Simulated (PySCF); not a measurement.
Work out the structure from these simulated measurements.

Formula: C3ClGeN3O3.

| Item | Value |
| --- | --- |
| XPS | Cl2p3/2 206.6, C1s 295.6 (×3), N1s 406.1 (×3), O1s 540.0 (×3), Cl1s 2829.1 eV [ΔSCF SCAN, pcX-2 on the ionised atom, pcseg-1 elsewhere, spin-free X2C, 2p3/2 from a spin–orbit splitting computed afterwards within the 2p shell] |
| Rotational structure | rotational constants A, B, C: 0.663, 0.643, 0.427 GHz [PBE0-D3(BJ)/def2-SVP] |
| Dipole | 0.04 D [PBE0/def2-SVPD] |
| Triplet | lowest triplet excitation (Tamm–Dancoff): 5.95 eV [TDA PBE0/def2-SVPD] |
| Valence photoelectron | vertical ionisation energy: 10.97 eV [ΔSCF PBE0/def2-SVPD] |
| Polarisability | 101.8 au [PBE0/def2-SVPD] |
| 13C NMR | chemical shifts (computed TMS as zero) by class: 127.9 (3 C) ppm [GIAO B3LYP/pcSseg-1 (pcSseg-2 on Ge)] |

Gas-phase values; electronic properties from PySCF, density fitting. Levels stand in brackets. One conformer (not necessarily the lowest) at the PBE0-D3(BJ)/def2-SVP geometry, without solvent, vibrations or thermal averaging. The calculation (core ionisation apart) is non-relativistic and has no spin–orbit coupling, an omission that weighs most on germanium. NMR classes are plain means over equivalent atoms (diastereotopic ones count apart unless rotation or inversion swaps them), as if these changed places fast.

Question: Give a SMILES that accounts for the data.

Answer: 3 carbons fall into 1 class: carbon bonded to N and O (127.9 ppm, 3 C). The core levels belong to: Cl2p3/2 206.6 eV, chlorine bonded to Ge; C1s 295.6 eV, carbon bonded to N and O; N1s 406.1 eV, nitrogen bonded to C and Ge; O1s 540.0 eV, oxygen bonded to C; Cl1s 2829.1 eV, chlorine bonded to Ge. One atom of each topological class was ionised and stands for its class. No core level of Ge was computed. By its constants the optimised geometry is an asymmetric top. Structure: `O=C=[N][Ge]([Cl])([N]=C=O)[N]=C=O` (GeCl(NCO)3). The assignments are read from this structure; whether some other isomer fits the data as well wasn't checked.

Time and hardware: 4 timed runs behind this (inputs of 11 atoms) took 2 to 20 min of wall time each, on one thread of Intel Xeon at 2.5 GHz. Among them: B3LYP/pcSseg-1 Ge:pcSseg-2 NMR shielding, 2 min; PBE0-D3(BJ)/def2-SVP geometry optimisation, 14 min; TDDFT PBE0/def2-SVPD, 20 min. Each time covers all that its run computed. The hosts were shared with other jobs.
